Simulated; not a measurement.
Correlation energies from several functionals, in hartree. Species: Ne [Ne]; Hs+ [Rn] 5f14 6d5 7s2; Fr [Rn] 7s1. Method: non-relativistic Kohn-Sham, LDA (Slater exchange, Perdew-Wang correlation), spin-polarised, spherical densities, point nucleus; computed with a radial shooting solver on a logarithmic mesh with Libxc functionals. Every spin shell is full or empty, so the densities are truly spherical. Functionals are evaluated on that one density, not self-consistently.

functional,Ne,Hs+,Fr
PW92,-0.73980,-11.620,-9.0785
VWN5,-0.74337,-11.665,-9.1144
Wigner,-0.51476,-5.7303,-4.6672
PBE,-0.34648,-7.0224,-5.3673
PW91,-0.37790,-7.5081,-5.7549
r2SCAN,-0.34623,-7.0961,-5.4215
B95,-0.38729,-8.7979,-6.6749
Tao-Mo,-0.31066,-6.8988,-5.2483

Timing: 3 timed runs behind this took 0.15 to 0.51 s of wall time each, on one thread (processor not recorded).
